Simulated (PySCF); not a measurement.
## Steps of a relaxation of [La(H2O)7Cl]2+

[La(H2O)7Cl]2+ (singlet). PySCF 2.14.0, RKS BP86, La lcecp-1-SVP with ECP46, O def2-SVP, H def2-SVP, Cl def2-SVP; non-relativistic Hamiltonian with scalar-relativistic core potentials where named; density fitting; no spin-orbit coupling. Origin of the start: template. Columns: position (Å) and force (eV/Å). Energies are counted from the last step; some of the 60 steps are shown. Forces carry noise of the integration grid, about 0.01 to 0.03 eV/Å.

Run from Python with OMP_NUM_THREADS=4. Where DIIS fails, smearing, a level shift and second-order steps follow.
It took 11 min on 4 threads of AMD EPYC 9R45 96-Core Processor (Zen 5), on a shared host, from the converged density of the start.

```xyz
23
step 0  E = 0.849 eV
La   -0.0975    0.0975    0.0828     1.29   -1.29   -0.99
O     2.1315    0.0975    1.4213    -0.68    0.33    0.15
H     2.2409    0.0975    2.3852     0.22   -0.02    0.41
H     3.0337    0.0975    1.0650     0.39   -0.25   -0.37
O    -0.0975    2.3265    1.4213    -0.03   -0.37   -0.14
H    -0.0975    2.4359    2.3852     0.03    0.19    0.46
H    -0.0975    3.2287    1.0650     0.03    0.46   -0.15
O    -2.3265    0.0975    1.4213     0.37    0.03   -0.14
H    -2.4359    0.0975    2.3852    -0.19   -0.03    0.46
H    -3.2287    0.0975    1.0650    -0.46   -0.03   -0.15
O    -0.0975   -2.1315    1.4213    -0.33    0.68    0.15
H    -0.0975   -2.2409    2.3852     0.02   -0.22    0.41
H    -0.0975   -3.0337    1.0650     0.25   -0.39   -0.37
O     1.4786    1.6736   -1.2557    -0.51    0.09    0.43
H     2.1166    2.3116   -0.8994     0.33    0.26    0.11
H     1.5560    1.7510   -2.2196     0.18   -0.16   -0.47
O    -1.6736    1.6736   -1.2557     0.28   -0.28    0.26
H    -2.3116    2.3116   -0.8994    -0.30    0.30    0.13
H    -1.7510    1.7510   -2.2196    -0.06    0.06   -0.49
O    -1.6736   -1.4786   -1.2557    -0.09    0.51    0.43
H    -2.3116   -2.1166   -0.8994    -0.26   -0.33    0.11
H    -1.7510   -1.5560   -2.2196     0.16   -0.18   -0.47
Cl    1.5713   -1.5713   -1.3344    -0.64    0.64    0.23
```

```xyz
23
step 20  E = 0.211 eV
La   -0.1638    0.1638    0.1948     0.05   -0.05   -0.19
O     2.1460    0.0423    1.3826    -0.01    0.03    0.08
H     2.5441    0.3254    2.2328    -0.03   -0.02   -0.07
H     2.8265   -0.5150    0.9494     0.05   -0.01   -0.02
O    -0.1178    2.4476    1.4911     0.06    0.16   -0.04
H    -0.3285    2.7088    2.4118     0.00    0.02    0.00
H     0.1522    3.2885    1.0563    -0.05   -0.17    0.07
O    -2.4476    0.1178    1.4911    -0.16   -0.06   -0.04
H    -2.7088    0.3285    2.4118    -0.02    0.00    0.00
H    -3.2885   -0.1522    1.0563     0.17    0.05    0.07
O    -0.0423   -2.1460    1.3826    -0.03    0.01    0.08
H    -0.3254   -2.5441    2.2328     0.02    0.03   -0.07
H     0.5150   -2.8265    0.9494     0.01   -0.05   -0.02
O     1.3910    1.8079   -1.1238    -0.01   -0.01    0.01
H     2.1164    2.4181   -0.8810     0.01    0.03   -0.03
H     1.7323    1.2917   -1.8926     0.00   -0.01    0.07
O    -1.6698    1.6698   -1.2807     0.00    0.00    0.00
H    -2.3447    2.3447   -1.0657    -0.01    0.01    0.02
H    -1.6434    1.6434   -2.2602    -0.01    0.01   -0.02
O    -1.8079   -1.3910   -1.1238     0.01    0.01    0.01
H    -2.4181   -2.1164   -0.8810    -0.03   -0.01   -0.03
H    -1.2917   -1.7323   -1.8926     0.01    0.00    0.07
Cl    1.1573   -1.1573   -1.7311    -0.03    0.03    0.03
```

```xyz
23
step 39  E = 0.089 eV
La   -0.1688    0.1688    0.1571     0.03   -0.03    0.12
O     2.0811    0.1183    1.4106    -0.07    0.08    0.04
H     2.5215    0.5328    2.1795    -0.01    0.00    0.01
H     2.7428   -0.4809    1.0074     0.09   -0.07   -0.06
O    -0.0865    2.3811    1.6211     0.08    0.20   -0.01
H    -0.5182    2.6455    2.4606     0.01   -0.04    0.00
H     0.4307    3.1815    1.3736    -0.06   -0.19    0.01
O    -2.3811    0.0865    1.6211    -0.20   -0.08   -0.01
H    -2.6455    0.5182    2.4606     0.04   -0.01    0.00
H    -3.1815   -0.4307    1.3736     0.19    0.06    0.01
O    -0.1183   -2.0811    1.4106    -0.08    0.07    0.04
H    -0.5328   -2.5215    2.1795     0.00    0.01    0.01
H     0.4809   -2.7428    1.0074     0.07   -0.09   -0.06
O     1.3352    1.6058   -1.3653     0.09    0.04   -0.14
H     1.7210    2.4954   -1.5207    -0.10   -0.16   -0.01
H     1.8566    0.9676   -1.9139    -0.04    0.09    0.12
O    -1.7438    1.7438   -1.1570    -0.07    0.07   -0.13
H    -2.4134    2.4134   -0.9051     0.03   -0.03    0.03
H    -1.7457    1.7457   -2.1389     0.00    0.00    0.05
O    -1.6058   -1.3352   -1.3653    -0.04   -0.09   -0.14
H    -2.4954   -1.7210   -1.5207     0.16    0.10   -0.01
H    -0.9676   -1.8566   -1.9139    -0.09    0.04    0.12
Cl    1.4169   -1.4169   -1.3516    -0.02    0.02    0.02
```

Problem. Where does the relaxation end?

Solution. It stopped unconverged at step 59:
```xyz
23
step 59  E = 0
La   -0.1820    0.1820    0.2617
O     2.0862    0.2798    1.4397
H     2.5506    0.6158    2.2329
H     2.6896   -0.3678    1.0035
O    -0.0131    2.4117    1.6628
H    -0.4759    2.7786    2.4453
H     0.6781    3.0784    1.4595
O    -2.4117    0.0131    1.6628
H    -2.7786    0.4759    2.4453
H    -3.0784   -0.6781    1.4595
O    -0.2798   -2.0862    1.4397
H    -0.6158   -2.5506    2.2329
H     0.3678   -2.6896    1.0035
O     1.1352    1.3473   -1.5959
H     1.3412    2.2050   -2.0211
H     1.7646    0.6820   -1.9618
O    -1.8090    1.8090   -0.9822
H    -2.4585    2.4585   -0.6433
H    -1.8731    1.8731   -1.9578
O    -1.3473   -1.1352   -1.5959
H    -2.2050   -1.3412   -2.0211
H    -0.6820   -1.7646   -1.9618
Cl    1.5792   -1.5792   -0.8978
```
